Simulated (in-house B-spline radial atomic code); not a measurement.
Inner levels of seaborgium as electrons are removed. A shift is the extra binding of the orbital against the neutral atom ([Rn] 5f14 6d4 7s2). The density at the nucleus is averaged over the nuclear charge. Computed with a radial B-spline atomic code at the basis-set limit: Dirac-Hartree-Fock, average of the configuration, finite nuclei.

For ions that NIST doesn't list, the configuration is carried over from the isoelectronic series.

| ion | configuration | shift of 4p1/2 (eV) | shift of 2p3/2 (eV) | shift of 4p3/2 (eV) | radius of 4p1/2 (bohr) | radius of 2p3/2 (bohr) | radius of 4p3/2 (bohr) | Σ<r²> (bohr²) | change of density at nucleus (bohr⁻³) |
| --- | --- | --- | --- | --- | --- | --- | --- | --- | --- |
| Sg50+ | [Kr] 4d10 4f10 | 2008.6 | 2194.71 | 1968.3 | 0.24277 | 0.047563 | 0.27793 | 2.5396 | -54478.7 |
| Sg51+ | [Kr] 4d10 4f9 | 2096.07 | 2298.12 | 2050.71 | 0.24198 | 0.047564 | 0.27677 | 2.4403 | -52551.7 |
| Sg52+ | [Kr] 4d10 4f8 | 2184.41 | 2402.99 | 2133.91 | 0.24119 | 0.047566 | 0.27561 | 2.3438 | -50570.3 |
| Sg53+ | [Kr] 4d10 4f7 | 2273.6 | 2509.33 | 2217.89 | 0.24039 | 0.047567 | 0.27445 | 2.2499 | -48535.2 |
| Sg54+ | [Kr] 4d10 4f6 | 2363.66 | 2617.12 | 2302.65 | 0.23958 | 0.047569 | 0.27329 | 2.1586 | -46446 |
| Sg55+ | [Kr] 4d10 4f5 | 2454.56 | 2726.38 | 2388.19 | 0.23878 | 0.04757 | 0.27214 | 2.0698 | -44302.9 |
| Sg56+ | [Kr] 4d10 4f4 | ? | ? | ? | ? | ? | ? | ? | ? |
| Sg57+ | [Kr] 4d10 4f3 | 2638.9 | 2949.27 | 2561.55 | 0.23716 | 0.047573 | 0.26984 | 1.8991 | -39854.3 |
| Sg58+ | [Kr] 4d10 4f2 | 2732.33 | 3062.89 | 2649.39 | 0.23634 | 0.047575 | 0.26869 | 1.8171 | -37548.5 |
| Sg59+ | [Kr] 4d10 4f1 | 2826.58 | 3177.97 | 2737.97 | 0.23553 | 0.047576 | 0.26755 | 1.7372 | -35188.7 |
| Sg60+ | [Kr] 4d10 | 2921.66 | 3294.51 | 2827.32 | 0.23471 | 0.047578 | 0.26641 | 1.6594 | -32774.3 |
| Sg61+ | [Kr] 4d9 | 3010.53 | 3415.94 | 2911.43 | 0.23399 | 0.04757 | 0.26544 | 1.5712 | -29519.7 |
| Sg62+ | [Kr] 4d8 | 3100 | 3538.52 | 2996.09 | 0.23327 | 0.047561 | 0.26449 | 1.4846 | -26214 |
| Sg63+ | [Kr] 4d7 | 3190.05 | 3662.26 | 3081.31 | 0.23255 | 0.047552 | 0.26353 | 1.3995 | -22857.6 |
| Sg64+ | [Kr] 4d6 | ? | ? | ? | ? | ? | ? | ? | ? |
| Sg65+ | [Kr] 4d5 | 3371.92 | 3913.19 | 3253.41 | 0.23112 | 0.047534 | 0.26164 | 1.2337 | -15992.1 |
| Sg66+ | [Kr] 4d4 | 3463.73 | 4040.39 | 3340.3 | 0.23041 | 0.047525 | 0.26071 | 1.153 | -12483.2 |
| Sg67+ | [Kr] 4d3 | 3556.14 | 4168.73 | 3427.75 | 0.2297 | 0.047516 | 0.25978 | 1.0737 | -8922.8 |
| Sg68+ | [Kr] 4d2 | 3649.13 | 4298.23 | 3515.75 | 0.22899 | 0.047506 | 0.25885 | 0.99576 | -5311.4 |
| Sg69+ | [Kr] 4d1 | 3742.71 | 4428.87 | 3604.31 | 0.22828 | 0.047496 | 0.25793 | 0.91915 | -1649 |
| Sg70+ | [Ar] 3d10 4s2 4p6 | ? | ? | ? | ? | ? | ? | ? | ? |
| Sg71+ | [Ar] 3d10 4s2 4p5 | 3933.34 | 4694.35 | 3785.46 | 0.22679 | 0.047477 | 0.25594 | 0.77044 | -430.1 |
| Sg72+ | [Ar] 3d10 4s2 4p4 | 4030.31 | 4828.98 | 3877.95 | 0.22607 | 0.047465 | 0.255 | 0.69801 | -2986.8 |

(1) Fill in the row of Sg56+.

(2) Fill in the row of Sg64+.

(3) Fill in the row of Sg70+.

## Answers

(1) shift of 4p1/2 (eV): 2546.31; shift of 2p3/2 (eV): 2837.1; shift of 4p3/2 (eV): 2474.49; radius of 4p1/2 (bohr): 0.23797; radius of 2p3/2 (bohr): 0.047572; radius of 4p3/2 (bohr): 0.27099; Σ<r²> (bohr²): 1.9833; change of density at nucleus (bohr⁻³): -42105.7.

(2) shift of 4p1/2 (eV): 3280.69; shift of 2p3/2 (eV): 3787.15; shift of 4p3/2 (eV): 3167.08; radius of 4p1/2 (bohr): 0.23184; radius of 2p3/2 (bohr): 0.047544; radius of 4p3/2 (bohr): 0.26259; Σ<r²> (bohr²): 1.3159; change of density at nucleus (bohr⁻³): -19450.2.

(3) shift of 4p1/2 (eV): 3836.88; shift of 2p3/2 (eV): 4560.67; shift of 4p3/2 (eV): 3693.43; radius of 4p1/2 (bohr): 0.22758; radius of 2p3/2 (bohr): 0.047486; radius of 4p3/2 (bohr): 0.25702; Σ<r²> (bohr²): 0.84386; change of density at nucleus (bohr⁻³): 2064.7.

Cost: 24 timed runs behind this took 0.42 to 2.9 s of wall time each (median 0.73 s), on one thread (processor not recorded).
